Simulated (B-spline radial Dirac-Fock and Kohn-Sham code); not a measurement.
# How the levels of einsteinium move as electrons are removed

Calculated with a radial atomic solver, using Dirac-Fock energy differences between relaxed states, corrected for Breit and QED terms. Each ion is free and in its tabulated ground configuration. Electron correlation is not included.

Reference: Es⁹³⁺, [He] 2s2 2p2, with K 151360.6 eV. Shifts from it, in eV (a dash: the subshell is empty, belongs to an open shell averaged over j, or its hole state is left out as unreliable):

```
  ion  configuration        K
Es⁹⁴⁺   [He] 2s2 2p1   +756.0
Es⁹⁵⁺       [He] 2s2  +1518.5
Es⁹⁶⁺       [He] 2s1        –
Es⁹⁷⁺            1s2  +2973.5
Es⁹⁸⁺            1s1  +5564.8
```
